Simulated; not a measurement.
Reaction (silylene formation by 1,1-elimination): `C[SiH2][SiH]([AlH2])Cl` → `[AlH2][SiH2]Cl` + `C[SiH]`

Computed with an electronic-structure code on PBE0-D4/def2-TZVP structures; ΔE is electronic, products minus reactants. CCSD(T)/CBS is the MP2 limit (def2-TZVPP, def2-QZVPP) plus CCSD(T) − MP2 in def2-TZVPP, frozen cores. This one scheme is used for every species. DFT in def2-TZVPP. Each species was taken in one conformer, which may not be the lowest.

`C[SiH2][SiH]([AlH2])Cl`:

Cartesian coordinates in Å:
```
C -1.682 0.586 -1.141
Si -1.027 0.742 0.612
Si 0.604 -0.897 1.010
Al 2.588 -0.641 -0.410
Cl 1.122 -0.832 3.028
H -2.429 1.357 -1.340
H -2.150 -0.388 -1.295
H -0.878 0.695 -1.872
H -2.128 0.599 1.604
H -0.404 2.081 0.812
H -0.033 -2.229 0.776
H 4.040 -0.467 0.202
H 2.376 -0.606 -1.987
```

`[AlH2][SiH2]Cl`:

```xyz
7

Al    0.376   -0.226    1.370
Si   -0.042    0.078   -1.032
Cl   -1.993    0.823   -1.030
H     0.955    0.978    2.225
H    -0.037   -1.587    2.071
H    -0.056   -1.152   -1.869
H     0.797    1.086   -1.734
```

`C[SiH]`:

Cartesian coordinates in Å:
```
C -0.344 -0.081 0.394
Si -0.030 0.234 -1.445
H 0.183 -0.990 0.709
H -1.400 -0.174 0.650
H 0.097 0.733 0.986
H 1.493 0.279 -1.293
```

**Question.** Is it downhill or uphill in electronic energy at CCSD(T)/CBS, and by how much? (Estimate.)

**Answer.** The calculation gave: Uphill: ΔE = +57.8 kcal/mol.

**Question.** What do these levels give: B2PLYP, HF/def2-TZVPP, SCS-MP2/def2-TZVPP, CCSD(T)/def2-TZVPP, MP2/def2-QZVPP, CCSD/CBS(def2)? (Estimate.)

**Answer.** Computed: B2PLYP 55.4, HF/def2-TZVPP 50.7, SCS-MP2/def2-TZVPP 56.6, CCSD(T)/def2-TZVPP 56.3, MP2/def2-QZVPP 60.7, CCSD/CBS(def2) 56.5 kcal/mol.

Largest T1 diagnostic among the species: 0.012.

From PBE to PBE0 (25 % exact exchange), in def2-TZVPP and without D4, ΔE moves by +1.9 kcal/mol. In def2-TZVPP, CCSD(T) changes the Hartree–Fock value by +5.6 kcal/mol (the triples alone add +1.4 kcal/mol) and MP2 changes it by +9.2 kcal/mol. The D4 term adds +4.3 kcal/mol with B3LYP and +2.5 kcal/mol with PBE0; it sums over pairs of atoms, weighted by their polarisabilities, and B3LYP, whose exchange is more repulsive, gets the larger term.

B3LYP here is the variant with VWN-RPA as its local correlation; programs differ in this.

Wall-clock times of runs on species here (6 to 13 atoms): PBE0-D4/def2-TZVPP single point (3 runs), 0.9 to 9.5 s each on 2 to 4 threads; CCSD(T)/def2-TZVPP single point (3 runs), 4.3 s to 22 min each on 2 to 4 threads; MP2/def2-QZVPP single point (2 runs), 12 to 61 s each on 2 to 4 threads; PBE0-D4/def2-TZVP vibrational analysis (2 runs), 24 to 69 s each on 2 threads; PBE0-D4/def2-TZVP relaxation (3 runs), 9 s to 2.6 min each on 2 to 4 threads; CCSD(T)/def2-QZVPP single point, 3.9 min on 2 threads. They ran on Arm Neoverse N1 or Arm Neoverse V1 (where recorded). Some hosts were shared with other jobs. The program was a development build.
